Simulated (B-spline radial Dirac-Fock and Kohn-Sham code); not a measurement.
## Subshell cross sections of Eu³⁺, photon energy 255 eV

System: europium as Eu³⁺ in the configuration 1s2 2s2 2p6 3s2 3p6 3d10 4s2 4p6 4d10 4f4 5s2 5p6 5d2 (not the ground configuration).

These are calculated numbers from a radial atomic solver; the model is independent-particle photoionisation in a Dirac-Hartree-Slater potential with a Latter tail, all multipoles, thresholds from Dirac-Fock ΔSCF. The asymmetry parameter β is from the dipole term alone. Kinetic energies are from the vacuum level. Open shells are spread statistically over j, without multiplet splitting.

The last column is dσ/dΩ = σ/(4π) · [1 − (β/2) P₂(cos θ)] at θ = 0° from the beam of unpolarised light.

```
subshell  electrons  binding (eV)  kinetic (eV)  σ (kb)      β  dσ/dΩ (kb/sr)
   4d3/2          4         201.0         54.02     205  -1.00           24.5
   4d5/2          6         195.6         59.38     346  -0.94           40.5
   4f5/2       1.71         56.13         198.9     652   0.60           36.3
   4f7/2       2.29         55.39         199.6       ?      ?              ?
      5s          2         91.45         163.5    62.4   1.92          0.206
   5p1/2          2         67.06         187.9    39.3   0.67           2.08
   5p3/2          4         62.20         192.8     108   0.76           5.36
   5d3/2        0.8         32.81         222.2    11.6   0.12          0.869
   5d5/2        1.2         32.36         222.6    18.2   0.31           1.23
```

Q: What are σ and β for 4f7/2?

A: σ = 860 kb, the largest of all subshells and 37 % of the total, and β = 0.62, which gives dσ/dΩ = 47.4 kb/sr.
